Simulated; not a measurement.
Problem. The mean radii <r> (bohr) of the occupied orbitals of an atom or ion are listed with their occupations. All-electron calculation, scalar-relativistic Kohn-Sham, PBE, spin-unpolarised, spherical densities, point nucleus. Program: a radial shooting solver on a logarithmic mesh with Libxc functionals.

| orbital | occ. | <r> |
|---|---|---|
| 1s | 2 | 0.01528 |
| 2s | 2 | 0.06428 |
| 2p | 6 | 0.05883 |
| 3s | 2 | 0.1659 |
| 3p | 6 | 0.1685 |
| 3d | 10 | 0.1528 |
| 4s | 2 | 0.3632 |
| 4p | 6 | 0.3884 |
| 4d | 10 | 0.4064 |
| 4f | 14 | 0.4177 |
| 5s | 2 | 0.7884 |
| 5p | 6 | 0.8947 |
| 5d | 10 | 1.118 |
| 6s | 2 | 1.884 |
| 6p | 3 | 2.355 |

Name the element and its charge.

Solution. Z = 85, astatine, charge +2: At2+ in [Hg] 6p3. The 1s radius gives Z: for a bare nucleus <r> = (2 gamma + 1)/(2Z) with gamma = sqrt(1 - (Z/c)^2), 0.01511 bohr for Z = 85, and screening makes it slightly larger (0.01528 here). The occupations add up to 83, and the charge is Z minus that.

The run behind this needed 0.24 s (wall time) on one thread (processor not recorded).
